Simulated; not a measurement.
Values are calculated unless marked as measured or tabulated.
Species: Ts. Configuration: [Rn] 5f14 6d9 7s2 7p6 (a chosen configuration; the ground configuration is not known). Level of theory: non-relativistic Kohn-Sham, BLYP, spin-unpolarised, spherical densities, point nucleus; relativity is left out, which matters for an element this heavy (a radial shooting solver on a logarithmic mesh with Libxc functionals).

X-ray form factor f0, the Fourier transform of the density (f0(0) = 117):

sin(theta)/lambda (1/angstrom),f0 (electrons)
0.05,115.075
0.1,110.255
0.15,104.356
0.2,98.580
0.25,93.269
0.3,88.353
0.4,79.325
0.5,71.310
0.6,64.462
0.8,53.767
1,45.649
1.25,38.032
1.5,32.656
2,25.056

Run time: the run behind this took 0.16 s on one thread (processor not recorded).
